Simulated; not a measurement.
Reactions of C$_{2}$H$_{9}$NSSi, SMILES `CN(C)[SiH2]S`.

Computed with an electronic-structure code on PBE0-D4/def2-TZVP structures; ΔE is electronic, products minus reactants. CCSD(T)/CBS adds triple-zeta CCSD(T) − MP2 to the extrapolated MP2 energy (def2 sets, frozen cores). This one scheme is used for every species, atoms too. No spin–orbit coupling; open shells (•) take unrestricted orbitals. Spin–orbit coupling would lower the free atoms: a little for C, S, Si. def2 core potentials past Kr. For Te outer-core shells are correlated without core-valence functions, so the limit isn't a true one: a few kJ/mol of doubt a bond, and 10 to 20 or more in all where bonds break to atoms. Each species was taken in one conformer, which may not be the lowest.

```tsv
reaction	CCSD(T)/CBS(def2) (kJ/mol)
`CN(C)[SiH2]S` + `[SiH3]S` → `[SiH3]S[SiH2]S` + `CNC`	-7
`CN(C)[SiH2]S` → `CC(S)N[SiH3]`	?
`CN(C)[SiH2]S` → H₂S + `CN(C)[SiH]`	215
`CN(C)[SiH2]S` → 2 C• + 9 H• + N• + S• + Si•	?
`CN(C)[SiH2]S` + H₂O → `O[SiH2]S` + `CNC`	-35
`CN(C)[SiH2]S` + H₂Te → `S[SiH2][TeH]` + `CNC`	?
`CN(C)[SiH2]S` → `CNCS[SiH3]`	100
`CN(C)[SiH2]S` + CH₄ → `C[SiH2]N(C)C` + H₂S	77
`CN(C)[SiH2]S` → `[SiH3]S` + `C=NC`	173
`CN(C)[SiH2]S` + SiH₄ → `[SiH3][SiH2]S` + `CNC`	62
```

**Question.** Fill in the missing values. (Estimate.)

**Answer.** The program gave: `CN(C)[SiH2]S` → `CC(S)N[SiH3]`: +71.4 kJ/mol; `CN(C)[SiH2]S` → 2 C• + 9 H• + N• + S• + Si•: +4930.8 kJ/mol; `CN(C)[SiH2]S` + H₂Te → `S[SiH2][TeH]` + `CNC`: -1.9 kJ/mol.

Largest T1 diagnostic: 0.015, for `CN(C)[SiH]`.

Wall times of runs on species here (3 to 16 atoms): PBE0-D4/def2-TZVP relaxation (17 runs), 0.6 to 66 s each on 2 to 4 threads, plus one NVIDIA H100 GPU for one of the runs; PBE0-D4/def2-TZVP vibrational analysis (13 runs), 0.8 s to 1.9 min each on 2 to 4 threads, plus one NVIDIA H100 GPU for one of the runs. They ran on various AMD EPYC, Arm Neoverse and Intel Xeon processors (where recorded). Some hosts and some GPUs were shared, so the times are rough. The program was a development build.
